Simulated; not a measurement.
Charge is removed step by step from the 5d level of Po+, starting from [Hg] 6p3. Calculated with a radial shooting solver on a logarithmic mesh with Libxc functionals: scalar-relativistic Kohn-Sham, r2SCAN, spin-unpolarised, spherical densities, finite nucleus; meta-GGA in the generalised Kohn-Sham scheme; Fermi nuclear charge, rms radius 5.5628 fm. At the starting occupation the eigenvalue is -42.716 eV. Estimate the energy to remove one whole electron from this level, the eigenvalue at the end, and how far E(n) bends from a straight line.

Answer. Delta-SCF 49.937 eV; final eigenvalue -57.417 eV; the deviation from the straight line is -1.837 eV at 0.5 electron removed, the largest on the grid computed. Slater's transition state (half an electron removed) gives 49.908 eV. Integrating minus the eigenvalue over the occupation (Janak's theorem) gives 49.960 eV. In this scalar-relativistic scheme the density is built from large components alone, so the theorem holds only approximately. The mean slope of the eigenvalue, de/dn, is 14.7 eV per electron.

Time and hardware: 5 timed runs behind this took 0.14 s of wall time each, on one thread (processor not recorded).
